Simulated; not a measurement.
System: hydrogen fluoride with 2 CH3OH, C₂H₉FO₂, charge 0, multiplicity 1. 
Geometry from a B3LYP-D3(BJ)/def2-TZVP optimisation:
SMILES: CO.CO.F
```xyz
14

F      0.9918    -1.6308    -0.4268
H      0.4530    -1.3170     0.3174
C      1.0924     2.0622    -1.0975
O      0.1473     0.9998    -0.9975
H      1.9457     1.9088    -0.4306
H      0.5787     2.9777    -0.8089
H      1.4546     2.1729    -2.1230
H      0.5852     0.1622    -1.2175
C     -1.8247    -0.8886     1.3485
O     -0.4731    -0.4433     1.2232
H     -2.4363    -0.1282     1.8388
H     -1.8140    -1.7846     1.9661
H     -2.2589    -1.1303     0.3749
H     -0.4338     0.3221     0.6117
```

Wanted: vertical triplet-singlet gap (E(triplet) - E(singlet); each state is the SCF solution reached for its spin), in kcal/mol. Cores are frozen in the correlated levels unless marked. Open shells are spin-unrestricted. Spin-orbit coupling is left out. No relativistic terms. Basis-set limits of correlation are two-point, X^-3; Hartree-Fock from the larger set. The bracket is a focal-point correction in the basis named.

| level | program | vertical triplet-singlet gap (kcal/mol) |
|---|---|---|
| r2SCAN/def2-TZVPD | unnamed code | [?] |
| PBE0/def2-TZVPD | unnamed code | 165.3 |
| wB97X-V/def2-TZVPD | unnamed code | [?] |
| SCS-MP2/aug-cc-pVDZ | unnamed code | 181.7 |
| RI-MP2/CBS(aug-cc-pVTZ,aug-cc-pVQZ)+[CCSD(T)-MP2]/aug-cc-pVTZ | unnamed code | 175.1 |

**Question.** Some entries are withheld; supply them.

**Answer.** 
- r2SCAN/def2-TZVPD, vertical triplet-singlet gap (kcal/mol): 157.8
- wB97X-V/def2-TZVPD, vertical triplet-singlet gap (kcal/mol): 176.3
